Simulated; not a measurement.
def2 core potentials replace the inner electrons of Sn.

B3LYP has the VWN-RPA correlation part, as in Gaussian. 

Cartesian coordinates (Å):
```xyz
11

C      0.7254    -0.7566    -0.0017
C     -0.7250    -0.7571     0.0023
C      1.3570     0.5262    -0.0038
C     -1.3574     0.5254     0.0036
Sn    -0.0007     2.3062    -0.0004
H      1.2787    -1.7142    -0.0030
H     -1.2776    -1.7150     0.0039
H      2.4608     0.5557    -0.0071
H     -2.4611     0.5542     0.0063
Li     0.0045     0.2380     1.6844
Li    -0.0047     0.2372    -1.6843
```
Charge 0, multiplicity 1.

Q: What is the computed vertical electron affinity (Delta-SCF), HOMO–LUMO gap, dipole moment, vertical ionisation energy (Delta-SCF) and total energy (B3LYP-D3(BJ)/def2-SVPD // PBE-D3(BJ)/def2-SVP)?

A: 
The vertical electron affinity (Delta-SCF) is 0.06 eV, the HOMO–LUMO gap is 3.77 eV and the dipole moment comes out as 3.87 D. The vertical ionisation energy (Delta-SCF) is 6.56 eV and the total energy is -384.2123 Ha.
